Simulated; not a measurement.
A set of 12 reactions (group exchange), with CCSD(T)/CBS values in kJ/mol:

| reaction | ΔE |
| --- | --- |
| `OB(F)Br` + `COC(C)(F)Cl` → `COB(O)Br` + `CC(F)(F)Cl` | 14.4 |
| `C=[N][GaH2]` + `N=[C](O)[GaH2]` → `[GaH2][GaH2]` + `C=NC(=N)O` | 1.2 |
| `C=N[SiH]([SiH3])Cl` + CH₄ → `C=N[SiH](C)Cl` + SiH₄ | -7.0 |
| `OB(O)[Se]C(F)(F)F` + `[CH3][ZnH]` → `[CH3][Zn][Se]C(F)(F)F` + `OBO` | -75.6 |
| `C/C=C\C(C)C` + `CC(C)S` → `CCC(C)S` + `C/C=C\CC` | 5.5 |
| `[SiH3]B1NC1[SeH]` + `[SnH4]` → `[SeH][SnH3]` + `[SiH3]B1CN1` | -113.2 |
| `[CH3][In]([OH])[Cl]` + `CNC(C)=S` → `C[NH][In]([CH3])[Cl]` + `CC(O)=S` | 48.5 |
| `[F][GeH2][C]1=CC1` + `[AlH3]` → `[F][GeH2][AlH2]` + `C1=CC1` | -7.9 |
| `FB(CCl)[SiH2]S` + `[BH2][AlH2]` → `[AlH2][BH]CCl` + `FB[SiH2]S` | 4.3 |
| `C=[N][GaH2]` + `CC[SiH2]P` → `P[SiH2][GaH2]` + `C=NCC` | 52.0 |
| `C=C(F)[SiH2][SeH]` + `FCOC(F)(F)F` → `FCO[SiH2][SeH]` + `C=C(F)C(F)(F)F` | -99.3 |
| `BOB` + `N=C(O)[SiH3]` → `B[SiH2]C(=N)O` + `BO` | 145.6 |

Gas-phase electronic energies from the program, PBE0-D4/def2-TZVP geometries. CBS: MP2 limit from def2 TZ/QZ plus the TZ coupled-cluster correction, frozen cores. This one scheme is used for every species. Double bonds are as drawn, so ΔE can hold a change between cis and trans. DFT in def2-TZVPP. B3LYP here is the variant with VWN-RPA as its local correlation; programs differ in this. Elements past krypton have def2 core potentials. For Br, Ga, Ge, In, Se, Sn outer-core shells are correlated without core-valence functions, which leaves a few kJ/mol of doubt a bond. Scalar relativity is left out up to krypton. One conformer a species, not always the lowest. Close contacts that the SMILES don't draw, and that count in the energies: Cl···B 2.18 Å in `[AlH2][BH]CCl`.

**Question.** Give the mean, mean absolute and largest difference (level minus CCSD(T)/CBS, kJ/mol) for: PBE-D4, r2SCAN-D4, PBE0-D4, ωB97X-V, B2PLYP, r2SCAN, B3LYP, MP2/def2-TZVPP, SCS-MP2/def2-TZVPP, CCSD/def2-TZVPP, CCSD(T)/def2-TZVPP, HF/def2-QZVPP, MP2/def2-QZVPP, HF/CBS(def2). (An estimate is asked.)

**Answer.** The calculation gave: 
```csv
level,mean,mean absolute,largest
PBE-D4,-0.6,9.5,15.5
r2SCAN-D4,0.8,4.7,12.3
PBE0-D4,-1.5,7.5,-16.4
ωB97X-V,0.9,3.3,9.0
B2PLYP,0.9,2.1,5.1
r2SCAN,0.3,4.6,11.4
B3LYP,-1.4,3.3,-8.7
MP2/def2-TZVPP,4.0,5.7,13.0
SCS-MP2/def2-TZVPP,3.4,5.0,12.3
CCSD/def2-TZVPP,1.2,3.3,8.7
CCSD(T)/def2-TZVPP,2.1,3.5,12.2
HF/def2-QZVPP,-1.7,8.6,20.3
MP2/def2-QZVPP,2.8,4.8,10.0
HF/CBS(def2),-1.7,8.6,20.6
```

The largest T1 diagnostic in the set is 0.017, for `CC(O)=S` (customary mark 0.02).

CCSD(T)/CBS is a level of theory with its own doubt, and the functionals carry their triple-zeta basis error, so these figures describe this set and don't rank the functionals.

Wall times of runs on species here (4 to 18 atoms): PBE-D4/def2-TZVPP single point (47 runs), 0.3 to 16 s each on 2 to 4 threads, plus one NVIDIA H100 GPU for 3 of the runs; wB97X-V/def2-TZVPP single point (47 runs), 0.75 to 29 s each on 2 to 4 threads, plus one NVIDIA H100 GPU for 3 of the runs; MP2/def2-QZVPP single point (36 runs), 4.8 to 79 s each on 2 to 4 threads, plus one NVIDIA H100 GPU for 3 of the runs; PBE0-D4/def2-TZVP vibrational analysis (36 runs), 1.7 s to 8.4 min each on 2 to 4 threads, plus one NVIDIA H100 GPU for one of the runs. They ran on various AMD EPYC, Arm Neoverse and Intel Xeon processors (where recorded). Some hosts and some GPUs were shared, so the times are rough. The program was a development build.
